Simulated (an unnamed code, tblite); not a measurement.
Isomers of Te4Pb2 (singlet), found by a short tight-binding search and relaxed with PBE-D4/def2-SVP in the unnamed code.

In the def2 sets Pb, Te take a core potential; there is no spin–orbit coupling. The xTB rows come from tblite. HSE06 is defined as in plane-wave codes, on full-range PBE exchange. Correlated methods freeze 24 core orbitals; core or outer-core shells of Pb, Te are correlated, in sets that lack core-valence functions.

Other spin states weren't relaxed.

A:

```xyz
6

Pb   -0.969   -0.283    1.723
Pb   -0.477    0.016   -1.939
Te    0.431    2.090    0.229
Te    1.182   -1.790    0.013
Te    2.762    0.512    0.413
Te   -2.929   -0.543   -0.438
```

B:

Cartesian coordinates in Å:
```
Pb -0.171 -2.068 -1.065
Pb -0.545 1.894 1.249
Te -1.344 -1.144 1.581
Te 2.092 -0.324 -1.631
Te 2.228 1.374 0.527
Te -2.260 0.267 -0.660
```

C:

Cartesian coordinates in Å:
```
Pb 1.7256 0.4100 1.5585
Pb -1.6510 -1.6734 -0.2231
Te -1.4237 0.6964 1.6502
Te 1.8989 1.0720 -1.2711
Te -2.0271 1.0999 -1.0245
Te 1.4773 -1.6049 -0.6900
```

Task: Estimate which lies lowest at each level, and how far above it the others are (kcal/mol).

Result: 
```tsv
level	A	B	C
GFN1-xTB	0.0	1.7	1.8
GFN2-xTB	5.4	3.8	0.0
HF/def2-SVP	0.0	3.9	3.2
PBE-D4/def2-TZVP	1.5	5.9	0.0
BLYP-D4/def2-TZVP	0.9	4.5	0.0
r2SCAN-D4/def2-TZVP	0.9	4.9	0.0
PBE0-D4/def2-TZVP	1.1	5.7	0.0
HSE06-D4/def2-TZVP	1.1	5.7	0.0
MP2/def2-SVP	2.4	6.4	0.0
CCSD/def2-SVP	0.0	4.6	0.3
CCSD(T)/def2-SVP	0.3	4.8	0.0
```
Point groups (tolerance 0.1 Å): A C2v, B C2, C C2. Lower isomers may exist.

Cost (inputs of 6 atoms), wall time on Arm Neoverse V1: CCSD(T)/def2-SVP single point in the unnamed code (3 runs), 2.7 to 2.8 min each on 4 threads. The times give a sense of scale. The hosts were shared with other jobs. The unnamed code was a development build.
